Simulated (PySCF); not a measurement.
Method used: delta-SCF UKS SCAN, pcX-2 on the ionised atom, pcseg-1 elsewhere, spin-free X2C (PySCF 2.14.0). Geometries: PBE0-D3(BJ)/def2-SVP; isolated species, one conformer each. Values against the vacuum level.

(1) Rank by computed C 1s binding energy, lowest first.
A. C1 in `[CH:1]1=[N:2][CH2:3][CH2:4][O:5]1`
B. C4 in `[CH3:1][C@H:2]([OH:3])[C:4]#[N:5]`
C. C2 in `[NH2:1][c:2]1[cH:3][cH:4][cH:5][c:6]([OH:7])[cH:8]1`
D. C4 in `[F:1][C:2]1([Br:3])[CH:4]=[CH:5]1`

(2) Rank by computed O 1s binding energy, lowest first.
A. Oxygen in `C[C@H](O)C#N`
B. Oxygen in `C1=NCCO1`
C. Oxygen in `F[CH](F)[GeH]1[O]CC[O]1`

## Answers

(1) C (291.31 eV), D (291.92 eV), B (292.44 eV), A (293.20 eV).

From the lowest up, the atoms are bonded to: N and 2 C (aromatic in the SMILES) (291.31); C (double bond), C and H (291.92); N (triple bond) and C (292.44); O, N (double bond) and H (293.20).

(2) C (537.85 eV), B (539.37 eV), A (539.64 eV).

The highest is bonded to C and H, the lowest to C and Ge; the range is 1.79 eV.

2 of these hole states are spin-contaminated (⟨S²⟩ up to 0.87, against 0.75; counted from 0.85) and less certain.

Time and hardware: 5 timed runs behind this (inputs of 7 to 15 atoms) took 14 to 96 s of wall time each (median 27 s), on one thread of various Arm Neoverse processors (where recorded). Some hosts were shared, so the times are rough.
